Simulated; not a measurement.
PBE against PBE0 for CoH2. Each level is taken at its own relaxed geometries (where no basis is named, def2-TZVP; DFT functionals carry a dispersion term only where D3 is named; B3LYP without a tag has the VWN-RPA local term).

The structure compared is the lowest at PBE0 among those that both levels reach and that pass the checks made (modes over 15 cm⁻¹, clear bonding, no singlet with degenerate open orbitals and, where defined, T1 under 0.022 for singlets or 0.03 for open shells and <S²> within 0.1 of the pure value). Its geometry at PBE0:

```xyz
3

Co    -0.0069    -0.0157    -0.3210
H      1.5116    -0.0178     0.1288
H     -1.5047     0.0336     0.1921
```
Charge 0, spin multiplicity 4.

| quantity | B3LYP/6-31G* | LDA/6-31G* | PBE | r2SCAN | B3LYP (VWN5) | PBE0 |
|---|---|---|---|---|---|---|
| doublet above quartet (kcal/mol) | - | - | … | 7.1 | 8.0 | 12.7 |
| mean Co–H bond of the quartet (Å) | 1.597 | 1.552 | … | 1.562 | 1.581 | 1.584 |
| highest mode of the quartet (cm⁻¹) | 1803 | 1874 | … | 1825 | 1789 | 1797 |
| harmonic zero-point energy of the quartet (kcal/mol) | 5.76 | 6.33 | … | 6.06 | 5.85 | 5.80 |

Estimate the withheld PBE values from the levels shown.


- doublet above quartet (kcal/mol), PBE: -2.3
- mean Co–H bond of the quartet (Å), PBE: 1.566
- highest mode of the quartet (cm⁻¹), PBE: 1777
- harmonic zero-point energy of the quartet (kcal/mol), PBE: 5.97

PBE − PBE0: doublet above quartet (kcal/mol) -15.0; mean Co–H bond of the quartet (Å) -0.018; highest mode of the quartet (cm⁻¹) -20; harmonic zero-point energy of the quartet (kcal/mol) +0.17.

Rows whose sign PBE reverses: doublet above quartet.

A dash: that level gave no like point that passes the checks.

From some starts the two end differently, for example:
- multiplicity 6: PBE gives same bonds, bent, 62°, with the ligands H···H only 1.77 Å apart (Cs minimum); PBE0 gives same bonds, bent, 48°, with the ligands H···H only 1.41 Å apart (C2v minimum, +67.0 kcal/mol above the structure compared).

Energy differences are electronic, without zero-point terms. Open shells are unrestricted. Only some starts were tried; other isomers or loose complexes may lie lower. Modes are matched by rank, not by symmetry. The multiplicity alone is fixed; the levels may sit in different spatial states. CCSD(T) was run as well, but none of its ends passes the checks.

PBE0 is itself an approximate functional, so these are differences between two approximations. Differences are taken before rounding.
Like structures have the same bonds, angles within 12° and torsions within 30°; open shells and d-metal species must also agree within 0.045 Å and 12 % in the top mode, and such a diatomic may not be both longer by over 0.015 Å and stiffer by over 3 % at one level, to screen out the grossest mismatches of electronic state.
Bonds are judged by distance (1.2 times the sum of covalent radii, 1.32 for bridging hydrogen, 1.5 where pieces are held stiffly; atoms across a flat four-ring of two O, N, S or halogen bridges, and doubly bridged s-block atoms, are not joined).
